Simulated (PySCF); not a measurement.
2,2-difluorooxete (C₃H₂F₂O), SMILES FC1(F)C=CO1. Coordinates come from a PBE-D3(BJ)/def2-SVP optimisation.

Give the equilibrium geometry at PBE-D3(BJ)/def2-SVP (PySCF confirms it by a frequency run) as a Z-matrix, and its point group. (The exact figures need the calculation; the answer reports its results.)

point group Cs.
```
C
F 1 1.3410
F 1 1.3410 2 107.92
O 1 1.4669 2 110.52 3 -120.95
C 4 1.3969 1 85.32 2 -120.31
C 5 1.3486 4 100.02 1 0.00
H 6 1.0925 5 139.10 4 180.00
H 5 1.0990 6 139.99 7 0.00
```
